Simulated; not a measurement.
Results of a calculation; reference values are marked as such.
Species: S3+. Configuration: [Ne] 3s2 3p1. Level of theory: non-relativistic Kohn-Sham, BLYP, spin-polarised, spherical densities, point nucleus; open shells are filled with parallel spins first (a radial shooting solver on a logarithmic mesh with Libxc functionals).

Radial electron density D(r) = 4 pi r^2 rho(r):

```
   r/bohr * D(r) (the largest magnitude, 18.1, reaches the edge; | marks zero)
  0.01064 |       *
  0.01353 |           *
  0.01733 |                 *
  0.02204 |                        *
  0.02824 |                                *
   0.0359 |                                         *
    0.046 |                                                 *
  0.05848 |                                                      *
  0.07494 |                                                      *
  0.09603 |                                                *
   0.1221 |                                         *
   0.1564 |                                   *
   0.1989 |                                      *
   0.2548 |                                              *
    0.324 |                                                    *
   0.4151 |                                                *
   0.5278 |                                   *
   0.6763 |                  *
   0.8597 |         *
    1.102 |       *
    1.401 |      *
    1.795 |    *
      2.3 | *
    2.924 |*
    3.747 *
    4.763 *
```

D(r) has 3 maxima, at r = 0.0659, 0.340, 1.23 bohr, and minima at 0.164, 1.14 bohr, inside which lie 2.18, 10.58 electrons.

Time and hardware: the calculation behind this took 0.16 s on one thread (processor not recorded).
